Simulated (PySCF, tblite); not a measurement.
Isomers of C4H10O2Si, one GFN2-xTB conformer each. Single-point energies are computed at PBE0/pcSseg-1 (PySCF, gas phase, no added dispersion term), electronic only.

| SMILES | GFN2-xTB relative energy (kJ/mol) |
| --- | --- |
| COC[SiH]1COC1 | 245.2 |
| O=CCCC[SiH2]O | 0.0 |

Conformers: `[CH3:1][O:2][CH2:3][SiH:4]1[CH2:5][O:6][CH2:7]1` with C1–O2–C3–Si4 -179°, O2–C3–Si4–C5 -88°; `[O:1]=[CH:2][CH2:3][CH2:4][CH2:5][SiH2:6][OH:7]` with O1–C2–C3–C4 8°, C2–C3–C4–C5 73°, C3–C4–C5–Si6 -168°, C4–C5–Si6–O7 54°, C5–Si6–O7–H 41°.

Problem. What does PBE0/pcSseg-1 give for the same structures?

Solution. 
| SMILES | PBE0/pcSseg-1 E (Eh) | PBE0/pcSseg-1 (kJ/mol) | GFN2-xTB (kJ/mol) | point group |
| --- | --- | --- | --- | --- |
| O=CCCC[SiH2]O | -597.89591 | 0.0 | 0.0 | C1 |
| COC[SiH]1COC1 | -597.79415 | 267.2 | 245.2 | C1 |

Both levels put the same isomer lowest. As drawn, the lower has a C=O bond, an O–H bond and an Si–O bond, which the higher lacks; the higher has a four-membered ring, which the lower lacks.

Problem. Which frontier levels, dipoles and rotational constants go with these structures?

Solution. 
| SMILES | HOMO (eV, PBE0/pcSseg-1) | LUMO (eV) | dipole (D) | A, B, C (MHz) |
| --- | --- | --- | --- | --- |
| O=CCCC[SiH2]O | -7.58 | -0.73 | 3.13 | 3993, 1056, 929.2 |
| COC[SiH]1COC1 | -6.95 | 0.37 | 3.15 | 6448, 973.5, 922.6 |

Problem. What happens when harmonic zero-point energies from GFN2-xTB frequencies are added?

Solution. 
```
       SMILES  ZPE (kJ/mol)  electronic (kJ/mol)  with ZPE (kJ/mol)
O=CCCC[SiH2]O         344.5                  0.0                0.0
COC[SiH]1COC1         348.8                267.2              271.5
```

The zero-point energies span 4.3 kJ/mol. The order is unchanged.

Wall time of the runs with 17 atoms in the input: PBE0/pcSseg-1 NMR shielding in PySCF (2 runs), 60 to 61 s each. They ran on one thread of Arm Neoverse N1 or Intel Xeon at 2.5 GHz. Each time covers all that its run computed. The hosts were shared, so the times are rough.
